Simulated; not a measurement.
Values are calculated unless marked as measured or tabulated.
Species: Lr12+. Configuration: [Rn] 5f5. Code: a radial shooting solver on a logarithmic mesh with Libxc functionals. Model: Dirac Kohn-Sham, PBEsol, spin-unpolarised, spherical densities, finite nucleus; open shells are shared between the two j in proportion to 2j + 1; Fermi nuclear charge, rms radius 5.95 fm (estimated from 0.836 A^(1/3) + 0.57 fm).

Normalised radial functions P(r) = r R(r) (large component), r in bohr:

r           6p3/2
0.00117    0.0034
0.00156    0.0057
0.002081   0.0095
0.002775   0.0155
0.003701   0.0252
0.004976   0.0407
0.006637   0.0634
0.008852   0.0957
0.01181    0.1380
0.01575    0.1868
0.021      0.2302
0.02824    0.2439
0.03766    0.1921
0.05023    0.0495
0.067     -0.1598
0.08936   -0.3207
0.1201    -0.2530
0.1602     0.0911
0.2137     0.4304
0.285      0.3152
0.3802    -0.2754
0.5111    -0.6558
0.6817    -0.1794
0.9093     0.7252
1.213      1.1186
1.617      0.7662
2.175      0.2555
2.9        0.0397
3.869      0.0023

6p3/2: eigenvalue -210.04 eV, 4 radial nodes at r = 0.0540, 0.150, 0.337, 0.723 bohr, <r> = 1.24 bohr, 90 % of the charge inside 1.73 bohr.

Cost: the calculation behind this needed 0.18 s (wall time) on one thread (processor not recorded).
